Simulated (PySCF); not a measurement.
Gas-phase reaction: 2 B(CH3)3 + C6H5OH (phenol) ⇌ B2O + 6 H + 3 C4H6 (cyclic)

Method: PySCF energies plus ideal-gas RRHO corrections (1 bar). S°(298 K) at PBE0/def2-TZVP differs from the NASA 1993 table for B2O (+19 J/mol/K); whether the harmonic model or the table's entry is off was not settled. † marks an energy on the PBE0/def2-TZVP geometry and frequencies; other levels use their own. CCSD(T) freezes the core. 6-31G* has spherical d functions here. Open shells (unrestricted): H (multiplicity 2); the rest are closed-shell singlets. B3LYP is the form with VWN-RPA correlation. Methyl groups turn as free rotors in B(CH3)3. CCSD(T) isn't extrapolated to the basis-set limit. The harmonic model lacks anharmonicity and excited electronic states, which grow with temperature; levels with a mode under 35 cm⁻¹ are left out. Strong static correlation: B2O. Internal rotation in C6H5OH (phenol) is treated as a harmonic vibration of one conformer, which makes the entropy rough. Soft modes under 120 cm⁻¹ make the harmonic entropy rough for B2O.

ΔH° and ΔS° at 298 K: B3LYP/def2-TZVP† 2321 kJ, 773 J/K; CCSD(T)/def2-SVP† 2194 kJ, 773 J/K; HF/6-31G* 1925 kJ, 763 J/K; PBE0/def2-TZVP 2299 kJ, 773 J/K; LDA/def2-TZVP† 2517 kJ, 773 J/K.

Question: With the heat capacities included, give log10 K (1 bar) at 600, 800, 1600, 2000, 2500 K from B3LYP/def2-TZVP†, CCSD(T)/def2-SVP†, HF/6-31G*, PBE0/def2-TZVP, LDA/def2-TZVP†.

Answer: 
```tsv
T (K)	B3LYP/def2-TZVP†	CCSD(T)/def2-SVP†	HF/6-31G*	PBE0/def2-TZVP	LDA/def2-TZVP†
600	-161.0	-149.9	-127.0	-159.1	-178.0
800	-109.9	-101.6	-84.5	-108.5	-122.7
1600	-32.7	-28.6	-20.2	-32.0	-39.1
2000	-17.2	-13.9	-7.3	-16.6	-22.3
2500	-4.8	-2.1	3.1	-4.3	-8.9
```
